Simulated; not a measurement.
Species: Bk3+. Configuration: [Rn] 5f(up 4.5, down 3.5) (fractional occupations, a model configuration). All-electron calculation, scalar-relativistic Kohn-Sham, r2SCAN, spin-polarised, spherical densities, finite nucleus; meta-GGA in the generalised Kohn-Sham scheme; Fermi nuclear charge, rms radius 5.82 fm (estimated from 0.836 A^(1/3) + 0.57 fm). Program: a radial shooting solver on a logarithmic mesh with Libxc functionals.

Unscreened Slater integrals over Kohn-Sham orbitals (hartree). They are taken over the spin-up orbitals.

F0(5f,5f): 0.78938
F2(5f,5f): 0.39111
F4(5f,5f): 0.25489
F6(5f,5f): 0.18695
F0(5f,6p): 0.62789
F2(5f,6p): 0.27805
G2(5f,6p): 0.18152
G4(5f,6p): 0.13445
F0(5f,6s): 0.72053
G3(5f,6s): 0.22481
F0(6p,6p): 0.55656
F2(6p,6p): 0.30552
F0(6p,6s): 0.60686
G1(6p,6s): 0.37715
F0(6s,6s): 0.68175

Derived for the open shells (J is the average intra-shell exchange parameter used in DFT+U). 5f: F4/F2 = 0.652, F6/F2 = 0.478, J = (286 F2 + 195 F4 + 250 F6)/6435 = 0.03237 hartree.

The calculation behind this took 0.24 s on one thread (processor not recorded).
